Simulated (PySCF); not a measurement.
# Electronic absorption of B(SMe2)H3

B(SMe2)H3, C₂H₉BS.
SMILES: `[H]B([H])([H])<-S(C)C`

Level of theory: TDDFT wB97X-D/def2-SVPD, vertical, gas phase, core orbitals frozen in the response (PySCF 2.14.0, density-fitted response routines). Isolated species at its PBE0-D3(BJ)/def2-SVP geometry, gas phase.

| state | λ (nm) | E (eV) | f | symmetry | main configurations (H = HOMO, L = LUMO) |
| --- | --- | --- | --- | --- | --- |
| S1 | 175.0 | 7.08 | 0.016 | A″ | H→L+1 (68%), H-2→L+1 (14%), H→L+5 (9%) |
| S2 | 163.5 | 7.58 | 0.011 | A′ | H→L (71%), H→L+4 (8%) |
| S3 | 157.1 | 7.89 | 0.0062 | A″ | H-2→L+1 (66%), H→L+1 (16%) |
| S4 | 155.6 | 7.97 | 0.0005 | – | H-1→L+1 (30%), H→L+3 (26%), H→L+2 (16%) |
| S5 | 153.5 | 8.08 | 0.112 | A′ | H-1→L+1 (51%), H→L+3 (14%) |
| S6 | 150.9 | 8.21 | 0.161 | A′ | H→L+2 (32%), H-2→L (26%), H→L+3 (21%) |
| S7 | 150.2 | 8.25 | 0.063 | A″ | H-1→L (42%), H-1→L+3 (34%) |
| S8 | 147.1 | 8.43 | 0.045 | A′ | H-2→L (34%), H→L+2 (17%), H→L+3 (14%) |
| S9 | 144.7 | 8.57 | 0.0017 | – | H-1→L+3 (37%), H-1→L (22%), H-1→L+6 (17%) |
| S10 | 144.3 | 8.59 | 0.012 | A′ | H→L+4 (37%), H→L+2 (22%), H-2→L+3 (22%) |

Triplets (Tamm–Dancoff): T1 6.49 eV, H→L+1 (62%), H→L+5 (12%), H-2→L+1 (11%); T2 7.21 eV, H→L+3 (24%), H→L+4 (18%), H→L+2 (13%); T3 7.46 eV, H→L (67%), H→L+4 (11%); T4 7.59 eV, H-2→L+1 (64%), H-2→L+5 (10%), H→L+1 (9%).

The lowest singlet comes at 175 nm (683 kJ/mol) in the vacuum ultraviolet; it is weak; its leading configuration is HOMO→LUMO+1 (68%). The strongest level in the table is S6 at 8.21 eV (151 nm, f = 0.161). Löwdin shares by element: HOMO sulfur 35%, boron 27%, hydrogen 22% or more (atoms not listed hold the other 17%); LUMO sulfur 38%, carbon 20%, boron 11% (atoms not listed hold the other 31%). The listed states span 1.51 eV, and the widest gap between neighbours is 0.50 eV (S1 to S2). Orbital energies (eV): HOMO-3 -11.99, HOMO-2 -10.35, HOMO-1 -10.14, HOMO -9.70, LUMO 1.86, LUMO+1 2.02, LUMO+2 2.37. Of the 10 states listed, 7 reach f = 0.01 and none stays under 0.0005. Symmetry labels in Cs follow from the direction of the transition dipole and are given only for states with f of 0.002 or more. Only the lowest 10 singlets were computed, as vertical energies without vibronic structure.

Time: 47 s (grids of density and orbitals included); peak memory 0.75 GiB. Hardware: an AMD EPYC with one thread, no GPU, on a shared host.
